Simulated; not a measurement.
Reaction (formal exchange of groups at the Si–Ge bond): `[SiH3][GeH2][SiH3]` + `BSC=C` → `BSC(=C)[SiH3]` + `[SiH3][GeH3]`

Isolated molecules relaxed with PBE0-D4/def2-TZVP; ΔE leaves out vibrations. CCSD(T)/CBS adds triple-zeta CCSD(T) − MP2 to the extrapolated MP2 energy (def2 sets, frozen cores). Functionals use def2-TZVPP. B3LYP here is the variant with VWN-RPA as its local correlation; programs differ in this. For Ge outer-core shells are correlated without core-valence functions, which leaves a few kJ/mol of doubt a bond. Scalar relativity is left out up to krypton. One conformer a species, not always the lowest.

`[SiH3][GeH2][SiH3]`:

Z-matrix (Å, degrees):
```
Si
Ge 1 2.379
H 1 1.487 2 109.7
H 1 1.487 2 109.7 3 119.3
H 1 1.487 2 111.0 3 -120.4
Si 2 2.379 1 111.0 3 -60.0
H 2 1.541 1 109.6 3 178.9
H 2 1.541 1 109.6 3 61.1
H 6 1.487 2 109.7 1 59.5
H 6 1.487 2 111.0 1 179.8
H 6 1.487 2 109.7 1 -59.8
```

`BSC=C`:

```xyz
9

B    -1.805    0.178   -1.075
S    -0.058    0.342   -1.136
C     0.492   -0.106    0.470
C     1.772   -0.097    0.810
H    -2.350   -0.174   -0.075
H    -2.388    0.439   -2.080
H    -0.292   -0.391    1.165
H     2.550    0.188    0.111
H     2.077   -0.380    1.810
```

`BSC(=C)[SiH3]`:

Z-matrix (Å, degrees):
```
Si
C 1 1.873
H 1 1.484 2 111.3
H 1 1.486 2 105.9 3 -119.0
H 1 1.484 2 111.3 3 122.0
S 2 1.768 1 122.7 3 -61.2
C 2 1.334 1 120.3 3 118.9
B 6 1.753 2 107.8 1 0.2
H 7 1.085 2 120.9 1 -0.0
H 7 1.087 2 122.2 1 180.0
H 8 1.191 6 115.1 2 -180.0
H 8 1.191 6 122.5 2 0.0
```

`[SiH3][GeH3]`:

```xyz
8

Si    0.108   -0.827    0.863
Ge   -0.106    0.812   -0.847
H    -1.232   -1.182    1.400
H     0.946   -0.301    1.973
H     0.747   -2.053    0.318
H    -0.964    0.275   -2.005
H     1.275    1.193   -1.405
H    -0.774    2.084   -0.298
```

```csv
level,ΔE (kcal/mol),difference from CCSD(T)/CBS
PBE-D4,6.9,1.7
r2SCAN-D4,6.1,0.9
PBE0-D4,6.6,1.4
B3LYP-D4,5.4,0.2
ωB97X-V,5.2,0.0
ωB97M-V,4.7,-0.5
B2PLYP,5.7,0.5
PBE,7.8,2.6
r2SCAN,6.3,1.1
PBE0,7.4,2.2
B3LYP,6.9,1.7
HF/def2-TZVPP,5.7,0.5
MP2/def2-TZVPP,4.1,-1.1
SCS-MP2/def2-TZVPP,4.1,-1.1
CCSD/def2-TZVPP,5.4,0.2
CCSD(T)/def2-TZVPP,5.0,-0.2
HF/def2-QZVPP,5.4,0.2
MP2/def2-QZVPP,4.1,-1.1
SCS-MP2/def2-QZVPP,4.0,-1.2
HF/CBS(def2),5.4,0.2
MP2/CBS(def2),4.2,-1.0
CCSD/CBS(def2),5.6,0.4
CCSD(T)/CBS,5.2,0
```

Largest T1 diagnostic among the species: 0.014.

In def2-TZVPP, CCSD(T) changes the Hartree–Fock value by −0.7 kcal/mol (the triples alone add −0.4 kcal/mol) and MP2 changes it by −1.6 kcal/mol. The D4 term adds −1.5 kcal/mol with B3LYP and −0.8 kcal/mol with PBE0; it sums over pairs of atoms, weighted by their polarisabilities, and B3LYP, whose exchange is more repulsive, gets the larger term.

CCSD(T)/CBS has its own doubt, a few kJ/mol and more with outer-core shells, so smaller differences from it don't rank the levels.

Wall times of runs on species here (8 to 12 atoms): PBE-D4/def2-TZVPP single point (4 runs), 0.8 to 3.4 s each; B3LYP-D4/def2-TZVPP single point (4 runs), 1.2 to 7 s each; B97M-V/def2-TZVPP single point (3 runs), 2.5 to 9.5 s each; wB97M-V/def2-TZVPP single point (4 runs), 3.4 to 15 s each; MP2/def2-QZVPP single point (4 runs), 5.5 to 32 s each; PBE0-D4/def2-TZVP vibrational analysis (3 runs), 26 s to 2.2 min each. They ran on 2 to 4 threads of AMD EPYC 7B13 or Arm Neoverse V1 (where recorded). Some hosts were shared with other jobs. The program was a development build.
